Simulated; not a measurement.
CH$_{7}$AlBNOSi. The species carries charge 0 and has multiplicity 1. The bonds changed during the relaxation, so this is another structure than the one it started from.

Cartesian coordinates in Å:
```
B -0.140 -1.991 -0.081
C 0.702 -1.355 -1.047
N 1.453 -0.445 -1.487
Al 1.142 0.213 0.308
Si -0.706 1.825 0.404
O -1.947 1.274 1.364
H 0.319 -2.830 0.634
H -1.312 -1.752 -0.133
H 1.840 -0.456 -2.425
H 2.387 -0.079 1.238
H -1.195 2.089 -0.987
H -0.334 3.144 0.984
H -2.209 0.362 1.228
```

(1) List the harmonic frequencies (cm⁻¹, unscaled) at PBE0-D4/def2-TZVP. (Estimate.)

(2) Is this a minimum?

(3) Give the ideal-gas thermochemistry at 298.15 K and 1 bar (rigid rotor, harmonic oscillator; point group C1, symmetry number 1).

(4) And at 400, 500, 600, 800 and 1000 K?

Results:

(1) The program gave: 24, 70, 111, 181, 210, 258, 321, 367, 400, 460, 464, 525, 557, 617, 727, 794, 819, 820, 843, 861, 917, 940, 962, 1146, 1201, 1828, 1934, 2148, 2208, 2578, 2666, 3515, 3914.

(2) Yes, all 33 modes are real.

(3) Zero-point energy 211.7 kJ/mol; H(298) − E = 239.3 kJ/mol; entropy 402.9 J/(mol·K), of which translation 168.0, rotation 118.4, vibration 116.5; G(298) − E = 119.2 kJ/mol. Modes under 100 cm⁻¹ are hindered rotations or soft bends, so the harmonic entropy is rough.

(4) 
| T (K) | H − E (kJ/mol) | S (J/mol/K) | G − E (kJ/mol) |
| --- | --- | --- | --- |
| 400 | 255.9 | 450.7 | 75.6 |
| 500 | 274.6 | 492.4 | 28.5 |
| 600 | 295.1 | 529.7 | -22.7 |
| 800 | 340.0 | 594.1 | -135.3 |
| 1000 | 388.8 | 648.4 | -259.7 |

Wall-clock times of runs on this molecule (13 atoms): PBE0-D4/def2-TZVP relaxation, 94 s; PBE0-D4/def2-TZVP vibrational analysis, 3.8 min. They ran on 4 threads of Arm Neoverse V2. The hosts were shared, so the times are rough. The program was a development build.
